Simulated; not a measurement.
Harmonic frequencies (cm⁻¹) at PBE0-D4/def2-TZVP from the program: 27, 45, 71, 107, 119, 151, 161, 188, 231, 269, 480, 486, 556, 655, 662, 1176, 1179, 1219, 1476, 1488, 1490, 1540, 3031, 3107, 3109, 3556, 3652.

Each molecule was computed in one conformer, which needn't be the lowest.

**Question.** Which molecule is it?
A. `C[O][Zr]([NH2])([F])[I]`
B. `[CH3][Zr]([OH])([I])[I]`
C. `[CH3][Zr]([NH2])([OH])[F]`
D. `C#[C][Zr]([OH])([F])[O]C`

**Answer.** A.

Wall times of runs on species here: PBE0-D4/def2-TZVP vibrational analysis (4 runs), 74 s to 2.7 min each. They ran on 2 to 4 threads of AMD EPYC 7R13 (where recorded), plus one NVIDIA H100 GPU for 3 of the runs. Some shared hosts and GPUs; development build.
